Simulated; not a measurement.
Co octafluoroporphyrin (C₂₀H₄CoF₈N₄). The state is a doublet with charge 0. Geometry PBE-D4/def2-SVP.

| atom | x (Å) | y (Å) | z (Å) |
| --- | --- | --- | --- |
| F1 | 2.3145 | 1.2286 | -4.7753 |
| C2 | 1.8408 | 1.4512 | -3.5516 |
| C3 | 1.7964 | 2.6156 | -2.8354 |
| F4 | 2.2143 | 3.8331 | -3.1738 |
| C5 | 1.1821 | 2.2981 | -1.5661 |
| C6 | 0.9691 | 3.2451 | -0.5768 |
| C7 | 0.3758 | 2.9302 | 0.6356 |
| N8 | -0.0729 | 1.6814 | 1.0293 |
| C9 | -0.5813 | 1.8683 | 2.3031 |
| C10 | -1.1450 | 0.8953 | 3.1134 |
| C11 | -1.2620 | -0.4264 | 2.7126 |
| N12 | -0.8557 | -0.9546 | 1.4995 |
| C13 | -1.1778 | -2.2990 | 1.5679 |
| C14 | -0.9608 | -3.2470 | 0.5803 |
| C15 | -0.3719 | -2.9312 | -0.6339 |
| N16 | 0.0701 | -1.6808 | -1.0304 |
| C17 | 0.5750 | -1.8669 | -2.3057 |
| C18 | 1.1350 | -0.8931 | -3.1176 |
| C19 | 1.2548 | 0.4280 | -2.7157 |
| N20 | 0.8529 | 0.9553 | -1.5006 |
| C21 | 0.4480 | -3.2481 | -2.7123 |
| F22 | 0.8514 | -3.7144 | -3.8919 |
| C23 | -0.1414 | -3.9109 | -1.6713 |
| F24 | -0.4670 | -5.1969 | -1.5632 |
| C25 | -1.7922 | -2.6166 | 2.8371 |
| F26 | -2.2039 | -3.8355 | 3.1781 |
| C27 | -1.8450 | -1.4504 | 3.5498 |
| F28 | -2.3215 | -1.2272 | 4.7723 |
| C29 | -0.4507 | 3.2488 | 2.7112 |
| F30 | -0.8558 | 3.7157 | 3.8899 |
| C31 | 0.1458 | 3.9100 | 1.6731 |
| F32 | 0.4777 | 5.1945 | 1.5676 |
| H33 | 1.2806 | 4.2811 | -0.7601 |
| H34 | -1.5098 | 1.1811 | 4.1080 |
| H35 | -1.2661 | -4.2843 | 0.7664 |
| H36 | 1.4981 | -1.1785 | -4.1130 |
| Co37 | -0.0017 | 0.0004 | -0.0006 |

The 6-31G sets use Cartesian d functions. Single mean-field runs in def2-SVP, def2-mTZVP are fitted with def2-universal-jkfit. At HF/6-31G the charge 0 doublet is spin-contaminated (final ⟨S²⟩ up to 3.89, 0.75 for a pure state).

Task: Estimate the α-spin orbital energies around the gap (eV) with HF/6-31G, PBE-D4/def2-SVP, r2SCAN-D4/def2-mTZVP, r2SCANh-D4/def2-SVP, PBE0-D4/def2-SVP.

Result: 
```tsv
orbital	HF/6-31G	PBE-D4/def2-SVP	r2SCAN-D4/def2-mTZVP	r2SCANh-D4/def2-SVP	PBE0-D4/def2-SVP
HOMO−5	-11.13	-6.17	-6.95	-7.36	-7.87
HOMO−4	-10.98	-6.15	-6.61	-7.02	-7.53
HOMO−3	-10.90	-5.67	-6.02	-6.43	-7.15
HOMO−2	-10.87	-5.58	-5.93	-6.43	-7.15
HOMO−1	-9.70	-5.42	-5.93	-6.26	-6.55
HOMO	-8.86	-5.42	-5.88	-6.13	-6.40
LUMO	-1.80	-3.36	-3.55	-3.34	-3.05
LUMO+1	-0.46	-3.36	-3.55	-3.34	-3.05
LUMO+2	1.65	-3.33	-3.55	-2.66	-1.63
LUMO+3	2.75	-1.85	-1.93	-1.58	-1.14
LUMO+4	3.10	-0.57	-0.60	-0.17	0.29
LUMO+5	3.17	0.11	0.02	0.67	0.73
β HOMO	-6.93	-5.05	-5.68	-6.14	-6.41
β LUMO	0.69	-4.29	-3.66	-3.34	-3.04
```

Cost: 5 timed runs behind this (inputs of 37 atoms) took 13 to 30 s of wall time each (median 19 s), on one NVIDIA H100 GPU, with 2 threads of AMD EPYC 7R13. For example: PBE0-D4/def2-SVP single point, 13 s; PBE-D4/def2-SVP single point, 18 s; r2SCAN-D4/def2-mTZVP single point, 23 s; r2SCANh-D4/def2-SVP single point, 30 s. Launch command: `dft run in.yaml --threads 2 --pin off --events-out ev --progress --plain --max-ram 22528MiB --backend cuda --devices 0, --max-vram 18GiB`. The times give a sense of scale, and aren't a controlled comparison. The hosts and some GPUs were shared, so the times are rough. The program was a development build.
